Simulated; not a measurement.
Yb3+, configuration [Xe] 4f12.5 6p0.5 (fractional occupations, a model configuration). All-electron calculation, Dirac Kohn-Sham, LDA (Slater exchange, VWN5 correlation), spin-unpolarised, spherical densities, point nucleus; open shells fill j = l - 1/2 first. Program: a radial shooting solver on a logarithmic mesh with Libxc functionals.

X-ray form factor f0, the Fourier transform of the density (f0(0) = 67):

sin(theta)/lambda (1/angstrom)  f0 (electrons)
0.05                                    66.335
0.1                                     64.511
0.15                                    61.888
0.2                                     58.800
0.25                                    55.486
0.3                                     52.132
0.4                                     45.817
0.5                                     40.399
0.6                                     35.861
0.8                                     28.731
1                                       23.547
1.25                                    19.237
1.5                                     16.555
2                                       13.055

The run behind this needed 0.24 s on one thread (processor not recorded).
